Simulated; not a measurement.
Question: Species: Rn2+. Configuration: [Hg] 6p4. Method: scalar-relativistic Kohn-Sham, OLYP, spin-unpolarised, spherical densities, finite nucleus; Fermi nuclear charge, rms radius 5.6915 fm; computed with a radial shooting solver on a logarithmic mesh with Libxc functionals. Some entries of the table are withheld. Estimate them.

orbital  occ.  eigenvalue (hartree)  <r^2> (bohr^2)  r(max) (bohr)
1s          2                   (1)       0.0003154       0.009129
2s          2             -660.5829        0.004753        0.05343
2p          6             -560.5940        0.004118        0.04490
3s          2             -162.6412         0.03048         0.1508
3p          6             -134.3499             (2)         0.1519
3d         10             -107.2011         0.02649         0.1238
4s          2             -39.35118          0.1434         0.3374
4p          6             -30.07972          0.1653         0.3576
4d         10             -19.88247          0.1829         0.3620
4f         14              -8.75801          0.1955         0.3202
5s          2              -8.15993          0.6600         0.7193
5p          6              -5.44834          0.8491         0.8000
5d         10              -2.44364             (3)         0.9330
6s          2              -1.48902           3.624          1.627
6p          4              -0.91338           5.640            (4)
7s          0              -0.44055           20.32          4.044

Answer: 
(1) 1s eigenvalue (hartree): -3622.113
(2) 3p <r^2> (bohr^2): 0.03195
(3) 5d <r^2> (bohr^2): 1.308
(4) 6p r(max) (bohr): 1.975

The run behind this needed 0.14 s (wall time) on one thread (processor not recorded).
